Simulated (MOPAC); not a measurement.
A run for MOPAC: PM6 on BFH4O (SMILES BF.O), a point of a bond scan (R = 1.065 Å).

```
PM6 1SCF PRECISE CHARGE=0 THREADS=1
BFH4O

B     -0.69712148 1     0.24214872 1     0.15347662 1
H     -0.93346097 1     0.39114783 1     1.32104340 1
H     -1.54976694 1    -0.17853158 1    -0.57952617 1
F      0.15679436 1     1.16836710 1    -0.40105240 1
O      0.34632678 1    -1.19622151 1     0.24625223 1
H      1.20191633 1    -0.94879937 1     0.82941644 1
H      0.66293638 1    -1.39759941 1    -0.64584812 1
```

Program output:

```
*******************************************************************************
 **                                                                           **
 **                              MOPAC v23.2.5                                **
 **                                                                           **
 *******************************************************************************
 ** MOPAC's Digital Object Identifier: https://doi.org/10.5281/zenodo.6511958 **
 **                                                                           **
 ** Please cite the open-source release paper for use of this MOPAC version:  **
 ** J. E. Moussa and J. J. P. Stewart (2026)                                  **
 ** MOPAC: An open-source semiempirical molecular orbital program             **
 ** J. Open Source Softw., 11(119), 8025, https://doi.org/10.21105/joss.08025 **
 *******************************************************************************

                              PM6 CALCULATION RESULTS

 *******************************************************************************
 *  PM6        - The PM6 Hamiltonian to be used
 *
 *
 *
 *                 CHARGE ON SYSTEM = 0
 *
 *
 *
 *  PRECISE    - TIGHTER CRITERIA TO BE USED
 *  1SCF       - DO 1 SCF AND THEN STOP
 *  THREADS=1  - MULTI-THREADING NOT USED
 *  T=         - A TIME OF 172800.0 SECONDS REQUESTED
 *  DUMP=N     - RESTART FILE WRITTEN EVERY 7200.0 SECONDS REQUESTED
 *******************************************************************************
PM6 1SCF PRECISE CHARGE=0 THREADS=1
 BFH4O

   ATOM   CHEMICAL          X               Y               Z
  NUMBER   SYMBOL      (ANGSTROMS)     (ANGSTROMS)     (ANGSTROMS)

     1       B         -0.69712148  *   0.24214872  *   0.15347662  *
     2       H         -0.93346097  *   0.39114783  *   1.32104340  *
     3       H         -1.54976694  *  -0.17853158  *  -0.57952617  *
     4       F          0.15679436  *   1.16836710  *  -0.40105240  *
     5       O          0.34632678  *  -1.19622151  *   0.24625223  *
     6       H          1.20191633  *  -0.94879937  *   0.82941644  *
     7       H          0.66293638  *  -1.39759941  *  -0.64584812  *



          CARTESIAN COORDINATES

    NO.       ATOM           X           Y           Z

     1         B         -0.6971      0.2421      0.1535
     2         H         -0.9335      0.3911      1.3210
     3         H         -1.5498     -0.1785     -0.5795
     4         F          0.1568      1.1684     -0.4011
     5         O          0.3463     -1.1962      0.2463
     6         H          1.2019     -0.9488      0.8294
     7         H          0.6629     -1.3976     -0.6458

 General Reference for PM6:
 "Optimization of Parameters for Semiempirical Methods V: Modification of NDDO Approximations
 and Application to 70 Elements", J. J. P. Stewart, J. Mol. Mod., 13, 1173-1213 (2007)
 URL: https://link.springer.com/article/10.1007/s00894-007-0233-4

           Empirical Formula: H4 O B F  =     7 atoms



      MOLECULAR POINT GROUP   :   Cs


      RHF CALCULATION, NO. OF DOUBLY OCCUPIED LEVELS = 10


 -------------------------------------------------------------------------------
 PM6 1SCF PRECISE CHARGE=0 THREADS=1
 BFH4O



     1SCF WAS SPECIFIED, SO BFGS WAS NOT USED
     SCF FIELD WAS ACHIEVED


                              PM6 CALCULATION
                                                       MOPAC v23.2.5 Linux




          FINAL HEAT OF FORMATION =       -140.10226 KCAL/MOL =    -586.18788 KJ/MOL


          COSMO AREA              =         83.66 SQUARE ANGSTROMS
          COSMO VOLUME            =         64.95 CUBIC ANGSTROMS

          IONIZATION POTENTIAL    =         10.557342 EV
          HOMO LUMO ENERGIES (EV) =        -10.557  0.851
          NO. OF FILLED LEVELS    =         10
          MOLECULAR WEIGHT        =         49.8394         POINT GROUP:  Cs

          MOLECULAR DIMENSIONS (Angstroms)

            Atom       Atom       Distance
            H     6    H     3     3.18594
            H     7    H     2     2.95474
            O     5    F     4     2.09713


          SCF CALCULATIONS        =          1





   ATOM   CHEMICAL          X               Y               Z
  NUMBER   SYMBOL      (ANGSTROMS)     (ANGSTROMS)     (ANGSTROMS)

     1       B         -0.69712148  *   0.24214872  *   0.15347662  *
     2       H         -0.93346097  *   0.39114783  *   1.32104340  *
     3       H         -1.54976694  *  -0.17853158  *  -0.57952617  *
     4       F          0.15679436  *   1.16836710  *  -0.40105240  *
     5       O          0.34632678  *  -1.19622151  *   0.24625223  *
     6       H          1.20191633  *  -0.94879937  *   0.82941644  *
     7       H          0.66293638  *  -1.39759941  *  -0.64584812  *

                             CARTESIAN COORDINATES

   1    B       -0.697121480     0.242148720     0.153476620
   2    H       -0.933460970     0.391147830     1.321043400
   3    H       -1.549766940    -0.178531580    -0.579526170
   4    F        0.156794360     1.168367100    -0.401052400
   5    O        0.346326780    -1.196221510     0.246252230
   6    H        1.201916330    -0.948799370     0.829416440
   7    H        0.662936380    -1.397599410    -0.645848120


           Empirical Formula: H4 O B F  =     7 atoms



      MOLECULAR POINT GROUP   :   Cs


                  EIGENVALUES
 -39.62488 -31.55821 -19.95372 -18.79928 -16.38688 -15.50701 -15.30323 -13.67373
 -12.85493 -10.55734   0.85102   2.53144   3.48472   4.17140   5.20663   6.29546


              NET ATOMIC CHARGES AND DIPOLE CONTRIBUTIONS

  ATOM NO.   TYPE          CHARGE      No. of ELECS.   s-Pop       p-Pop
    1          B          -0.004632        3.0046     1.10201     1.90262
    2          H           0.034029        0.9660     0.96597
    3          H           0.035692        0.9643     0.96431
    4          F          -0.323600        7.3236     1.95471     5.36889
    5          O          -0.418545        6.4185     1.77538     4.64317
    6          H           0.351979        0.6480     0.64802
    7          H           0.325078        0.6749     0.67492
 DIPOLE           X         Y         Z       TOTAL
 POINT-CHG.     1.724    -3.170     0.635     3.664
 HYBRID         0.944     0.059    -0.356     1.011
 SUM            2.669    -3.111     0.279     4.108


          ATOMIC ORBITAL ELECTRON POPULATIONS

     Atom    s        px        py        pz
    1  B   1.10201   0.58111   0.42791   0.89360
    2  H   0.96597
    3  H   0.96431
    4  F   1.95471   1.76081   1.70844   1.89964
    5  O   1.77538   1.46541   1.77371   1.40405
    6  H   0.64802
    7  H   0.67492

 **********************
 *                    *
 * JOB ENDED NORMALLY *
 *                    *
 **********************




 == MOPAC DONE ==
```

The run finished.

Cost: roughly 0.03 core-seconds.
